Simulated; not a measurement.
Neutral promethium, 61 electrons, occupied as [Xe] 4f5 6s2 (the NIST ground configuration). Calculated with a radial shooting solver on a logarithmic mesh with Libxc functionals: scalar-relativistic Kohn-Sham, r2SCAN, spin-polarised, spherical densities, finite nucleus; open shells are filled with parallel spins first (spin-orbit coupling, left out, can overturn this in heavy ions); meta-GGA in the generalised Kohn-Sham scheme; Fermi nuclear charge, rms radius 4.962 fm.

X-ray form factor f0, the Fourier transform of the density (f0(0) = 61):

sin(theta)/lambda (1/angstrom)  f0 (electrons)
0.05                                    59.545
0.1                                     56.431
0.15                                    53.056
0.2                                     49.668
0.25                                    46.316
0.3                                     43.140
0.4                                     37.652
0.5                                     33.240
0.6                                     29.569
0.8                                     23.800
1                                       19.844
1.25                                    16.719
1.5                                     14.517
2                                       10.740

Cost: the calculation behind this took 1.1 s (wall time) on one thread of Arm Neoverse N1. The host was shared, so the time is rough.
